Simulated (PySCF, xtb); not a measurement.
Si(H)(F)(Cl)(OMe) (CH4ClFOSi), SMILES CO[SiH](F)Cl. One conformer was computed; it need not be the lowest.

Harmonic wavenumbers (cm⁻¹) from GFN2-xTB run with xtb at its own minimum, in rising order: 82, 91, 135, 171, 266, 303, 550, 678, 692, 768, 832, 1128, 1135, 1173, 1412, 1473, 1475, 2396, 2972, 2981, 3004.

Task: What does PBE-D3(BJ)/def2-SVP (PySCF 2.14.0) give at its own minimum? (Estimate from the structure and the level; the computed values follow.)

Result: 44, 86, 132, 211, 286, 344, 563, 749, 804, 817, 913, 1113, 1132, 1172, 1420, 1424, 1426, 2231, 2933, 3013, 3060. Paired by order, the mean absolute difference is 42 cm⁻¹ and the zero-point energies are 33.9 and 34.1 kcal/mol.
